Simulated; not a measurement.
CH₃₀Ge₁₉, a nanocrystal cut from the lattice of germanium (1 of the caps CH3), 50 atoms. Hardware: 11 threads of AMD EPYC 7R13 on a shared host and a whole NVIDIA H100 80GB HBM3.

The 6-31G sets use Cartesian d functions. Single mean-field runs in 6-31G, def2-SVP, def2-TZVP are fitted with def2-universal-jkfit.

Q: How many basis functions does each of these runs have, and roughly what does it cost? r2SCAN-D4/def2-SVP, charge 0 singlet, relaxation, 7 steps; PBE-D4/def2-SVP, charge 0 singlet, energy, from earlier orbitals; r2SCAN-D4/def2-TZVP, charge 0 singlet, energy, from earlier orbitals; B3LYP-D4/def2-TZVP, charge 0 singlet, energy, from earlier orbitals; B3LYP-D4/def2-TZVP, charge 1 doublet at the geometry of the charge 0 singlet, energy, from earlier orbitals; PBE0-D4/def2-SVP, charge 0 singlet, energy, from earlier orbitals; B3LYP-D4/6-31G, charge 0 singlet, energy; PBE0-D4/def2-TZVP, charge 0 singlet, energy and forces, from earlier orbitals; B3LYP-D4/def2-TZVP, charge -1 doublet at the geometry of the charge 0 singlet, energy, from earlier orbitals; PBE-D4/def2-TZVP, charge -1 doublet at the geometry of the charge 0 singlet, energy, from earlier orbitals; PBE0-D4/def2-TZVP, charge 1 doublet at the geometry of the charge 0 singlet, energy; PBE-D4/def2-TZVP, charge 0 singlet, energy and forces, from earlier orbitals.

A: Other jobs shared the machine, so times can vary by a factor of up to 3. A dash marks memory too small to be measured apart from the calling script's.

```tsv
run	functions	fitting or Cholesky vectors	wall time	peak host memory (GiB)
PBE-D4/def2-SVP, charge 0 singlet, energy, from earlier orbitals	772	5669	6 s	–
PBE0-D4/def2-SVP, charge 0 singlet, energy, from earlier orbitals	772	5669	8.5 s	–
r2SCAN-D4/def2-TZVP, charge 0 singlet, energy, from earlier orbitals	1123	5669	8.5 s	–
PBE-D4/def2-TZVP, charge 0 singlet, energy and forces, from earlier orbitals	1123	5669	9.5 s	–
B3LYP-D4/6-31G, charge 0 singlet, energy	620	5669	11 s	–
B3LYP-D4/def2-TZVP, charge 0 singlet, energy, from earlier orbitals	1123	5669	12 s	–
PBE0-D4/def2-TZVP, charge 0 singlet, energy and forces, from earlier orbitals	1123	5669	20 s	8.2
PBE-D4/def2-TZVP, charge -1 doublet at the geometry of the charge 0 singlet, energy, from earlier orbitals	1123	5669	24 s	2
r2SCAN-D4/def2-SVP, charge 0 singlet, relaxation, 7 steps	772	5669	42 s	–
B3LYP-D4/def2-TZVP, charge 1 doublet at the geometry of the charge 0 singlet, energy, from earlier orbitals	1123	5669	43 s	2
B3LYP-D4/def2-TZVP, charge -1 doublet at the geometry of the charge 0 singlet, energy, from earlier orbitals	1123	5669	69 s	2
PBE0-D4/def2-TZVP, charge 1 doublet at the geometry of the charge 0 singlet, energy	1123	5669	84 s	2.1
```
